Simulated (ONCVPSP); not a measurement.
How hard is this Pm ONCV potential?

| Property | Result |
| --- | --- |
| Element | promethium |
| Generator | ONCVPSP 4.0.1 |
| Type | optimised norm-conserving Vanderbilt (ONCV) |
| Functional | LDA (Perdew-Wang 92) |
| Relativity | scalar-relativistic |
| Frozen core | [Kr] 4d10 |
| Valence charge | 15 |
| Reference configuration | 4f5 5s2 5p6 6s1 (charge +1) |
| Partial waves | 5s+6s: rc 2.15 bohr, ncon 3, nbas 7, qcut 4.7 1/bohr, 2 projectors; 5p: rc 2.35 bohr, ncon 5, nbas 9, qcut 6 1/bohr, 2 projectors, debl 3.2 Ha; d scattering state at 0.05 Ha: rc 1.66 bohr, ncon 4, nbas 8, qcut 4.6 1/bohr, 2 projectors, debl 1.2 Ha; 4f: rc 0.80 bohr, ncon 4, nbas 8, qcut 14.7 1/bohr, 1 projector |
| Local potential | polynomial inside 0.70 bohr (lpopt 5, dvloc0 -1 Ha) |
| Core correction | Teter function, fcfact 4.75, rcfact 1 |

For each optimised wave give the share of its norm inside rc, the residual kinetic energy above qcut (Ha) and the cutoffs (Ha) for errors of 10, 1, 0.1 and 0.01 mHa per electron.

```json
{"wave": "5s", "norm inside rc": "0.919", "residual KE": "3.8e-05", "10 mHa": "5.7", "1 mHa": "8.3", "0.1 mHa": "10.3", "0.01 mHa": "30.2"}
{"wave": "6s", "norm inside rc": "0.062", "residual KE": "3.4e-05", "10 mHa": "2.9", "1 mHa": "8.0", "0.1 mHa": "10.2", "0.01 mHa": "16.7"}
{"wave": "5p", "norm inside rc": "0.869", "residual KE": "4.9e-06", "10 mHa": "4.8", "1 mHa": "11.8", "0.1 mHa": "14.8", "0.01 mHa": "17.2"}
{"wave": "p projector 2", "norm inside rc": "0.127", "residual KE": "3.2e-05", "10 mHa": "6.0", "1 mHa": "13.5", "0.1 mHa": "16.6", "0.01 mHa": "27.2"}
{"wave": "d projector 1", "norm inside rc": "0.062", "residual KE": "1.5e-05", "10 mHa": "4.5", "1 mHa": "6.5", "0.1 mHa": "8.4", "0.01 mHa": "28.9"}
{"wave": "d projector 2", "norm inside rc": "0.169", "residual KE": "4.0e-03", "10 mHa": "7.1", "1 mHa": "57.8", "0.1 mHa": "107.0", "0.01 mHa": "121.6"}
{"wave": "4f", "norm inside rc": "0.431", "residual KE": "2.1e-02", "10 mHa": "152.6", "1 mHa": "396.4", "0.1 mHa": "461.9", "0.01 mHa": "718.4"}
```

The occupied waves need 396 Ha and 462 Ha for 1 and 0.1 mHa. Note: ghosts flagged at negative energy: s at -596.9 eV, p at -243.6 eV; GHOST(+) flagged for d at 18.4 eV, s at 54.5 eV. A true bound ghost makes a file unfit for plane-wave use. Tests left out (the all-electron energies of this program are off by 10 to 40 meV for near-neutral 4f atoms).

Time and hardware: the ONCVPSP run behind this took 4.5 s of wall time on one thread (processor not recorded).
